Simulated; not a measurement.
The mean radii <r> (bohr) of the occupied orbitals of an atom or ion are listed with their occupations. Calculated with a radial shooting solver on a logarithmic mesh with Libxc functionals: scalar-relativistic Kohn-Sham, r2SCAN, spin-polarised, spherical densities, finite nucleus; meta-GGA in the generalised Kohn-Sham scheme; Fermi nuclear charge, rms radius of each element as measured or else 0.836 A^(1/3) + 0.57 fm.

orbital  occ.      <r>
1s down     1  0.01220
1s up       1  0.01220
2s up       1  0.05113
2s down     1  0.05113
2p up       3  0.04872
2p down     3  0.04872
3s up       1   0.1321
3s down     1   0.1321
3p up       3   0.1380
3p down     3   0.1380
3d up       5   0.1261
3d down     5   0.1261
4s up       1   0.2829
4s down     1   0.2831
4p up       3   0.3073
4p down     3   0.3073
4d up       5   0.3168
4d down     5   0.3167
4f up       7   0.3054
4f down     7   0.3049
5s up       1   0.5588
5s down     1   0.5564
5p up       3   0.6153
5p down     3   0.6134
5d up       5   0.6693

Name the element and its charge. Open shells, if any, are filled with parallel spins first.

Answer. Z = 99, einsteinium, charge +26: Es26+ in [Xe] 4f14 5d5. The 1s radius gives Z: for a bare nucleus <r> = (2 gamma + 1)/(2Z) with gamma = sqrt(1 - (Z/c)^2), 0.01203 bohr for Z = 99, and screening makes it slightly larger (0.01220 here). The occupations add up to 73, and the charge is Z minus that.

Run time: the run behind this took 0.37 s of wall time on one thread (processor not recorded).
